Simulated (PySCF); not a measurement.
An unknown is described by computed data only.

Formula: C2H8BF2NSi.

- Rotational structure: rotational constants A, B, C: 5.560, 0.741, 0.684 GHz [PBE0-D3(BJ)/def2-SVP]
- UV, strongest line: among the 10 lowest singlet transitions: S6 at 7.81 eV (159 nm, f = 0.048) [TDDFT wB97X-D/def2-SVPD]
- UV, first state: lowest singlet excitation: 6.11 eV (203 nm, f = 0.005) [TDDFT wB97X-D/def2-SVPD]
- NMR, other nuclei: isotropic shieldings of nuclei other than C and H, by class: 74 (1 B), 233 (1 N), 228 (2 F), 418 (1 Si) ppm [GIAO KT2/pcSseg-1]
- Valence photoelectron: vertical ionisation energy: 9.09 eV [ΔSCF wB97X-D/def2-SVPD]
- 1H NMR: chemical shifts (computed TMS as zero) by class: 4.76 (3 H), 2.93 (2 H), 1.08 (2 H), -0.29 (1 H) ppm [GIAO KT2/pcSseg-1]
- Polarisability: 73.1 au [wB97X-D/def2-SVPD]
- Dipole: 1.36 D [wB97X-D/def2-SVPD]
- Triplet: lowest triplet excitation (Tamm–Dancoff): 5.89 eV [TDA wB97X-D/def2-SVPD]
- 13C NMR: chemical shifts (computed TMS as zero) by class: 45.0 (1 C), 20.8 (1 C) ppm [GIAO KT2/pcSseg-1]

Electronic properties: PySCF, gas phase, density fitting. Levels stand in brackets. Geometry: PBE0-D3(BJ)/def2-SVP, one conformer, isolated molecule. NMR classes are plain means over equivalent atoms (diastereotopic ones count apart unless rotation or inversion swaps them), as if these changed places fast.

Task: Propose a structure and show how it fits.

Result: Numbering: `[F:1][B:2]([F:3])[CH2:4][CH2:5][NH:6][SiH3:7]`. 2 carbons fall into 2 classes; from least to most shielded: sp3 carbon bound to nitrogen [C5] (45.0 ppm), sp3 carbon bound to boron [C4] (20.8 ppm). Hydrogen classes from least to most shielded: 3 H on an SiH3 silicon, Si7 (4.76 ppm), 2 H on an sp3 carbon bound to nitrogen, C5 (2.93 ppm, a mean of values up to 0.7 ppm apart in this geometry), 2 H on an sp3 carbon bound to boron, C4 (1.08 ppm, a mean of values up to 0.7 ppm apart in this geometry), 1 H on a silicon-bound nitrogen, N6 (-0.29 ppm). The other shieldings belong to: 74 ppm, three-coordinate boron [B2]; 233 ppm, silicon-bound nitrogen [N6]; 228 ppm, boron-bound fluorine [F1/F3]; 418 ppm, SiH3 silicon [Si7]. The first electron is taken from the HOMO, whose largest Löwdin shares are 0.56 on the silicon-bound nitrogen, 0.11 on the SiH3 silicon, 0.08 on the sp3 carbon bound to nitrogen and 0.07 on the sp3 carbon bound to boron. The optimised geometry has point group C1 and is an asymmetric top. Structure: `FB(F)CCN[SiH3]`. Computed isomers that give other values at the same levels: `CN(C)[SiH2]B(F)F` (13C chemical shifts (computed TMS as zero) by class: 42.7 (2 C) ppm). The assignments are read from this structure; whether some other isomer fits the data as well wasn't checked.

The values belong to the conformer `[F:1][B:2]([F:3])[CH2:4][CH2:5][NH:6][SiH3:7]`: F1–B2–C4–C5 -24°, B2–C4–C5–N6 174°, C4–C5–N6–Si7 84°.

Wall-clock times with 15 atoms in the input: KT2/pcSseg-1 NMR shielding (2 runs), 40 to 45 s each; TDDFT wB97X-D/def2-SVPD, 2.4 min; PBE0-D3(BJ)/def2-SVP geometry optimisation, 4.5 min. They ran on one thread of Arm Neoverse N1. Each time covers all that its run computed. The hosts were shared with other jobs.
